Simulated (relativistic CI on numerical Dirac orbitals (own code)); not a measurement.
# Np⁶⁺: 6p photoemission

Computed with this model: Dirac-Coulomb-Breit CI, KLI orbitals optimised for each configuration, model QED, valence Slater integrals scaled by 0.8, multiplet model of photoemission in the sudden approximation; configurations [Rn] 5f → [Xe] 4f14 5d10 5f 6s2 6p5; 300 K; Lorentzian 0.56 eV and Gaussian 0.5 eV FWHM. Energies are those of the free ion, without screening or charge transfer. The energies are binding energies and can lie tens of eV above those of solids. S is read from ⟨S²⟩ = S(S + 1).

free ion: ground-state S = 0.50, centroid 94.43 eV. Peaks (eV, height): 89.9 (100), 92.0 (13), 102.7 (51), 103.9 (38).

Strongest unbroadened transitions for free ion:

```tsv
Energy (eV)	Relative strength
88.91	33.4
89.72	43.3
89.87	100.0
90.56	72.5
91.24	5.4
91.94	0.0
92.10	12.6
102.73	77.8
103.91	0.1
103.94	55.3
104.21	0.1
```
